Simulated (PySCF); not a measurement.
Deprotonation sites of butyl acetate

Molecule: butyl acetate, `CCCCOC(C)=O` (C6H12O2). Numbering: `[CH3:1][CH2:2][CH2:3][CH2:4][O:5][C:6]([CH3:7])=[O:8]`

Level of theory: ωB97X-D3(BJ)/ma-def2-TZVP single points in PySCF, grid level 2; every species was optimised with PBE0-D3(BJ)/ma-def2-SVP. The prefix ma- adds one diffuse s and one diffuse p function on all atoms but H. ωB97X-D3(BJ) is ωB97X-V with D3(BJ) in place of VV10. Zero-point and thermal terms (298.15 K, 1 bar) come from unscaled GFN2-xTB harmonic frequencies, with soft modes damped to free rotors in the entropy. These were taken at the GFN2-xTB minima.

| site | product | ΔH(acid) / kJ/mol | ΔG(acid) / kJ/mol | gas share | above best in 1,4-dioxane / kJ/mol |
| --- | --- | --- | --- | --- | --- |
| C7 (carbon α to the carbonyl-type group) | `[CH2-]C(=O)OCCCC` | 1570 | 1544 | > 99.9 % | 0.0 |
| C4 (methylene carbon) | `CCC[CH-]OC(C)=O` | 1693 | 1663 | < 0.1 % | 121.3 |
| C2 (methylene carbon) | `C[CH-]CCOC(C)=O` | 1725 | 1694 | < 0.1 % | 153.4 |
| C1 (methyl carbon) | `[CH2-]CCCOC(C)=O` | 1736 | 1703 | < 0.1 % | 150.5 |

ΔH and ΔG refer to AH → A⁻ + H⁺ in the gas phase. Shares are Boltzmann weights among the listed products; an error of 10 kJ/mol changes a ratio about 56-fold. Sites whose products fell apart, merged with another or lost in a GFN2-xTB screen aren't listed. Values in solvent are IEF-PCM free energies relative to the most favourable product.

Of the listed sites C7 (carbon α to the carbonyl-type group) is favoured in the gas phase, 119 kJ/mol ahead of C4 in free energy.

In 1,4-dioxane the product from C7 is solvated 121 kJ/mol more strongly than the parent (electrostatics only).

Vertical detachment energies of the anions: `CCC[CH-]OC(C)=O` 0.92 eV, `C[CH-]CCOC(C)=O` 0.46 eV, `[CH2-]CCCOC(C)=O` 0.39 eV.

Measured values (NIST Chemistry WebBook, evaluated or the median of agreeing entries): deprotonation enthalpy (ΔH) 1551 kJ/mol (computed 1570, difference 19); gas-phase acidity (ΔG) 1523 kJ/mol (computed 1544, difference 21). These are compared with the most favourable site that keeps the skeleton.

Known limits: in free energy C2 and C1 (by 9.1 kJ/mol) differ by less than the method's error (some 10 kJ/mol), so that order is undecided; C3 is not listed: the run failed or kept an imaginary mode, or the ion rearranged or equalled another.

Cost: the PySCF run behind this (20 atoms in its input) needed 22 min (wall time) on one thread of Intel Xeon Platinum 8488C, with a peak memory of 1.8 GiB. The host was shared, so the time is rough.
